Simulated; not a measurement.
The numbers below are computed, except where a source is named.
Isoelectronic series with 91 electrons, all held in the configuration [Rn] 5f2 6d1 7s2, which need not be the ground one along the series. Level of theory: scalar-relativistic Kohn-Sham, LDA (Slater exchange, Perdew-Wang correlation), spin-polarised, spherical densities, finite nucleus; open shells are filled with parallel spins first (spin-orbit coupling, left out, can overturn this in heavy ions); Fermi nuclear charge, rms radius of each element as measured or else 0.836 A^(1/3) + 0.57 fm (a radial shooting solver on a logarithmic mesh with Libxc functionals). Total energies (hartree) and orbital eigenvalues (eV) (* marks an orbital that is empty in some or all of the ions):

ion    E (hartree)   6d down*      6d up      5f up
Pa     -27177.0245    -2.0799    -2.7881    -2.9184
U+     -27947.2196    -9.5226   -10.3499   -14.7310
Np2+   -28732.9725   -18.8193   -19.7308   -29.1391
Pu3+   -29531.9901   -29.5746   -30.5562   -45.5788
Am4+   -30346.4158   -41.6042   -42.6483   -63.7929
Cm5+   -31176.4077   -54.8010   -55.9027   -83.6325
Bk6+   -32021.0452   -69.0947   -70.2508  -105.0002
Cf7+   -32880.8623   -84.4346   -85.6425  -127.8244
Es8+   -33756.4551  -100.7821  -102.0402  -152.0506
Fm9+   -34647.6739  -118.1079  -119.4146  -177.6373
Md10+  -35555.2774  -136.3878  -137.7420  -204.5494
No11+  -36479.3147  -155.6025  -157.0032  -232.7594
Lr12+  -37419.5780  -175.7362  -177.1827  -262.2445
Rf13+  -38377.3401  -196.7745  -198.2660  -292.9831
Db14+  -39352.4701  -218.7061  -220.2422  -324.9588
Sg15+  -40345.3139  -241.5212  -243.1012  -358.1567
Bh16+  -41356.2356  -265.2111  -266.8347  -392.5636
Hs17+  -42385.8863  -289.7680  -291.4348  -428.1674
Mt18+  -43433.1421  -315.1870  -316.8967  -464.9611
Ds19+  -44499.9777  -341.4607  -343.2131  -502.9321
Rg20+  -45587.2878  -368.5837  -370.3785  -542.0714
Cn21+  -46694.2578  -396.5528  -398.3898  -582.3741

Timing: 22 timed runs behind this took 0.3 to 0.34 s of wall time each (median 0.32 s), on one thread (processor not recorded).
